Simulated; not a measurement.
Results of a calculation; reference values are marked as such.
Sg3.375+, 102.625 electrons, occupied as [Xe] 4f14 5d10 5f14 6s1.625 6p6 6d3 (fractional occupations, a model configuration).

Code: a radial shooting solver on a logarithmic mesh with Libxc functionals. Model: Dirac Kohn-Sham, LDA (Slater exchange, Perdew-Wang correlation), spin-unpolarised, spherical densities, finite nucleus; open shells are shared between the two j in proportion to 2j + 1; Fermi nuclear charge, rms radius 5.97 fm (estimated from 0.836 A^(1/3) + 0.57 fm).

Energy parts (eV):
part                       energy
total                 -1108114.90
kinetic                1493894.58
electron-nucleus      -2984789.27
Hartree                 399324.81
exchange-correlation    -16545.01

Orbitals (lengths in bohr, moments of r in powers of bohr):
| orbital | occ. | eigenvalue (eV) | <r^2> |
|---|---|---|---|
| 1s1/2 | 2 | -165034.8 | 0.0001707 |
| 2s1/2 | 2 | -32684.95 | 0.002449 |
| 2p1/2 | 2 | -31763.67 | 0.001614 |
| 2p3/2 | 4 | -23801.40 | 0.002764 |
| 3s1/2 | 2 | -8637.084 | 0.01603 |
| 3p1/2 | 2 | -8194.583 | 0.01411 |
| 3p3/2 | 4 | -6294.105 | 0.02009 |
| 3d3/2 | 4 | -5596.686 | 0.01479 |
| 3d5/2 | 6 | -5249.914 | 0.01634 |
| 4s1/2 | 2 | -2405.835 | 0.07247 |
| 4p1/2 | 2 | -2193.968 | 0.07078 |
| 4p3/2 | 4 | -1664.563 | 0.09558 |
| 4d3/2 | 4 | -1331.545 | 0.09172 |
| 4d5/2 | 6 | -1241.281 | 0.09900 |
| 4f5/2 | 6 | -802.4055 | 0.08681 |
| 4f7/2 | 8 | -776.4963 | 0.09007 |
| 5s1/2 | 2 | -609.6740 | 0.2871 |
| 5p1/2 | 2 | -518.1817 | 0.3013 |
| 5p3/2 | 4 | -372.9772 | 0.4067 |
| 5d3/2 | 4 | -239.2337 | 0.4746 |
| 5d5/2 | 6 | -218.1357 | 0.5152 |
| 6s1/2 | 1.625 | -124.2153 | 1.299 |
| 6p1/2 | 2 | -94.2946 | 1.539 |
| 6p3/2 | 4 | -68.3544 | 2.239 |
| 5f5/2 | 6 | -65.7949 | 0.8480 |
| 5f7/2 | 8 | -62.0475 | 0.8958 |
| 6d3/2 | 1.2 | -35.3597 | 3.957 |
| 6d5/2 | 1.8 | -33.3039 | 4.367 |

The highest occupied level is 6d5/2 at -33.304 eV. Summed over all electrons, <r^2> = 49.99 bohr^2, which gives a Langevin (diamagnetic) susceptibility term of -39.6 x 10^-6 cm^3/mol.

Run time: the calculation behind this needed 0.27 s on one thread (processor not recorded).
